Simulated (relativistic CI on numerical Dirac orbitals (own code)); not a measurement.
**Inner-shell lines of Cs49+**

Calculated at this level of theory: Dirac-Coulomb-Breit CI, KLI orbitals optimised for each configuration, model QED, valence Slater integrals scaled by 0.85 (own radial code, finite nucleus).

Configurations in the expansion: 1s2 2s2 2p2, 1s 2s2 2p3, 1s 2s2 2p2 3p, 1s 2s 2p3 3p, 1s2 2s 2p3, 1s 2s 2p4. Levels of other configurations are missing.

The table holds the strongest lines. The upper levels have an inner-shell vacancy. Auger decay, open to those above the ionisation limit, is not computed, and radiative decays to configurations outside the model are missing too. Absolute energies can be off by a few tenths of a per cent, and at this charge the scaling can make term splittings too narrow, so close lines can change order. LS names give the leading component, which can be well under half, for lower levels too. Brackets number the levels in order of energy.

```
 E (eV)                  Upper                  Lower   A (s⁻¹)  gA (s⁻¹)
31029.2    1s 2s 2p4 5P_3 [24]   1s2 2s 2p3 5S°_2 [8]  2.62e+15  1.83e+16
31031.8    1s 2s 2p4 3D_3 [33]  1s2 2s 2p3 3P°_2 [14]  3.24e+15  2.27e+16
31046.1  1s 2s2 2p3 3D°_3 [19]   1s2 2s2 2p2 3P_2 [6]  3.40e+15  2.38e+16
31378.5    1s 2s 2p4 5P_3 [24]   1s2 2s 2p3 3P°_2 [4]  2.10e+15  1.47e+16
31425.7    1s 2s 2p4 3D_1 [27]   1s2 2s 2p3 3D°_1 [5]  9.22e+15  2.77e+16
31429.5    1s 2s 2p4 3D_3 [33]   1s2 2s 2p3 3D°_3 [9]  4.98e+15  3.49e+16
31435.4    1s 2s 2p4 3P_2 [25]   1s2 2s 2p3 3P°_2 [4]  7.96e+15  3.98e+16
31437.6    1s 2s 2p4 5P_2 [32]   1s2 2s 2p3 5S°_2 [8]  4.92e+15  2.46e+16
31439.8  1s 2s2 2p3 1P°_1 [17]   1s2 2s2 2p2 3P_0 [1]  6.70e+15  2.01e+16
31442.6    1s 2s 2p4 1P_1 [37]  1s2 2s 2p3 1D°_2 [12]  8.60e+15  2.58e+16
31455.2    1s 2s 2p4 3S_1 [26]   1s2 2s 2p3 3P°_2 [4]  4.55e+15  1.36e+16
31457.4  1s 2s2 2p3 3S°_1 [20]   1s2 2s2 2p2 3P_1 [2]  8.43e+15  2.53e+16
31464.9  1s 2s2 2p3 1D°_2 [21]   1s2 2s2 2p2 1D_2 [3]  8.50e+15  4.25e+16
31467.2  1s 2s2 2p3 3P°_2 [30]   1s2 2s2 2p2 3P_2 [6]  5.48e+15  2.74e+16
31470.7  1s 2s2 2p3 3P°_1 [22]   1s2 2s2 2p2 1D_2 [3]  4.42e+15  1.33e+16
31474.2    1s 2s 2p4 3D_2 [35]   1s2 2s 2p3 3D°_3 [9]  6.51e+15  3.26e+16
31474.2    1s 2s 2p4 1D_2 [39]  1s2 2s 2p3 1D°_2 [12]  3.95e+15  1.98e+16
31475.0    1s 2s 2p4 3S_1 [40]  1s2 2s 2p3 3P°_2 [14]  8.60e+15  2.58e+16
31481.6    1s 2s 2p4 3P_1 [34]   1s2 2s 2p3 5S°_2 [8]  7.27e+15  2.18e+16
31495.4  1s 2s2 2p3 1P°_1 [31]   1s2 2s2 2p2 3P_2 [6]  8.48e+15  2.54e+16
```

Timing: the run behind this took 0.59 s of wall time on one thread (processor not recorded).
